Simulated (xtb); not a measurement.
Intended: C2H4N3 (SMILES c1n[nH]c[nH+]1), charge +1, singlet, at a GFN2-xTB geometry, atoms displaced at random by about 0.06 Å a coordinate, GFN2-xTB (xtb).

Input for xtb:
```
$ xtb mol.xyz --gfn 2 --chrg 1 --uhf 0 --opt --iterations 3 --json

# file mol.xyz
9

C     -0.72338496    -0.81647743    -0.17662571
N      0.62614936    -1.06579128    -0.11399182
N      1.04869030     0.13630576    -0.05499645
C      0.16626863     1.14954647     0.19072137
N     -0.96732937     0.45616430     0.10072323
H     -1.38383741    -1.71021712    -0.14842045
H      2.14073444     0.32984790    -0.07820599
H      0.30382120     2.30897683     0.19179407
H     -1.87493748     0.96501756     0.16935571
```

It wrote (shortened):

```
          :  Broyden damping             0.4000000          :
          :  net charge                          1          :
          :  unpaired electrons                  0          :
          ...................................................

 iter      E             dE          RMSdq      gap      omega  full diag
   1    -14.6463769 -0.146464E+02  0.519E+00    5.26       0.0  T
   2    -14.7464717 -0.100095E+00  0.366E+00    4.68       1.0  T
   3    -14.7685723 -0.221007E-01  0.198E+00    4.55       1.0  T

   *** convergence criteria cannot be satisfied within 3 iterations ***

         #    Occupation            Energy/Eh            Energy/eV
      -------------------------------------------------------------
         1        2.0000           -0.9654152             -26.2703
       ...           ...                  ...                  ...
         7        2.0000           -0.7998192             -21.7642
         8        2.0000           -0.7568657             -20.5954
         9        2.0000           -0.7458676             -20.2961
        10        2.0000           -0.7193994             -19.5759
        11        2.0000           -0.7101737             -19.3248
ERROR STOP

Error termination. Backtrace:
        12        2.0000           -0.6526995             -17.7609
        13        2.0000           -0.6411339             -17.4461 (HOMO)
        14                         -0.4737904             -12.8925 (LUMO)
        15                         -0.4534223             -12.3382
        16                         -0.2713115              -7.3828
        17                         -0.2166253              -5.8947
        18                         -0.2009262              -5.4675
       ...                                ...                  ...
        24                          0.3014968               8.2041
      -------------------------------------------------------------
                  HL-Gap            0.1673435 Eh            4.5536 eV
             Fermi-level           -0.5574621 Eh          -15.1693 eV

########################################################################
[ERROR] Program stopped due to fatal error
-3- Single point calculation terminated
-2- xtb_calculator_singlepoint: Electronic structure method terminated
-1- scf: Self consistent charge iterator did not converge
########################################################################

abnormal termination of xtb
```

**Question.** Why isn't this the intended calculation, and what should change?

**Answer.** --iterations 3 is too few SCF cycles. The run doesn't converge: `-1- scf: Self consistent charge iterator did not converge`. Mend: leave the default.
```diff
-$ xtb mol.xyz --gfn 2 --chrg 1 --uhf 0 --opt --iterations 3 --json
+$ xtb mol.xyz --gfn 2 --chrg 1 --uhf 0 --opt --json
```
The mended run converges to -14.64218 Eh.
